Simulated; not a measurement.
The numbers below are computed, except where a source is named.
All-electron atom: Sg4+ in [Rn] 5f14 6d2 (the NIST ground configuration). Level of theory: scalar-relativistic Kohn-Sham, r2SCAN, spin-polarised, spherical densities, finite nucleus; open shells are filled with parallel spins first (spin-orbit coupling, left out, can overturn this in heavy ions); meta-GGA in the generalised Kohn-Sham scheme; Fermi nuclear charge, rms radius 5.97 fm (estimated from 0.836 A^(1/3) + 0.57 fm) (a radial shooting solver on a logarithmic mesh with Libxc functionals).

Unscreened Slater integrals over Kohn-Sham orbitals (hartree). They are taken over the spin-up orbitals.

| integral | value |
|---|---|
| F0(6d,6d) | 0.48272 |
| F2(6d,6d) | 0.26215 |
| F4(6d,6d) | 0.17700 |
| F0(6d,5f) | 0.59445 |
| F2(6d,5f) | 0.18551 |
| F4(6d,5f) | 0.094826 |
| G1(6d,5f) | 0.076762 |
| G3(6d,5f) | 0.064892 |
| G5(6d,5f) | 0.051119 |
| F0(6d,6p) | 0.54813 |
| F2(6d,6p) | 0.27278 |
| G1(6d,6p) | 0.30643 |
| G3(6d,6p) | 0.19378 |
| F0(6d,6s) | 0.57621 |
| G2(6d,6s) | 0.14758 |
| F0(5f,5f) | 1.0550 |
| F2(5f,5f) | 0.53131 |
| F4(5f,5f) | 0.35088 |
| F6(5f,5f) | 0.25933 |
| F0(5f,6p) | 0.77400 |
| F2(5f,6p) | 0.32095 |
| G2(5f,6p) | 0.17562 |
| G4(5f,6p) | 0.13528 |
| F0(5f,6s) | 0.90723 |
| G3(5f,6s) | 0.25493 |
| F0(6p,6p) | 0.66655 |
| F2(6p,6p) | 0.36658 |
| F0(6p,6s) | 0.73047 |
| G1(6p,6s) | 0.44009 |
| F0(6s,6s) | 0.82903 |

Derived for the open shells (J is the average intra-shell exchange parameter used in DFT+U). 6d: Racah B = F2/49 - 5 F4/441 = 0.003343 hartree, C = 35 F4/441 = 0.01405 hartree, C/B = 4.20, F4/F2 = 0.675, J = (F2 + F4)/14 = 0.03137 hartree.

Time and hardware: the run behind this took 0.23 s (wall time) on one thread (processor not recorded).
